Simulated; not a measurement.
Problem. Name a neutral molecule of C, O and H with HOMO energy (B3LYP/def2-TZVPP) between -7.05 and -6.75 eV and LUMO energy (PBE0/def2-TZVPP) between -0.55 and -0.25 eV (PBE0-D4/def2-TZVP geometry).

Solution. `CCCCCCCC(C)=O` (-6.85 eV, -0.35 eV); `CC(=O)C1CC1` (-6.96 eV, -0.32 eV); `CCCC(=O)CC` (-6.82 eV, -0.32 eV); `CCC(=O)C(C)C` (-6.81 eV, -0.28 eV); `CCC(C)C(C)=O` (-6.85 eV, -0.32 eV); `CCCC(=O)CCC` (-6.81 eV, -0.30 eV). Other molecules can fit too; these were computed, each in one conformer that needn't be the lowest.

B3LYP here is the variant with VWN-RPA as its local correlation; programs differ in this.

Wall-clock time of a run on species here: PBE0-D4/def2-TZVP vibrational analysis, 3.8 min. It ran on 4 threads of Intel Xeon Platinum 8488C. Shared host; development build.
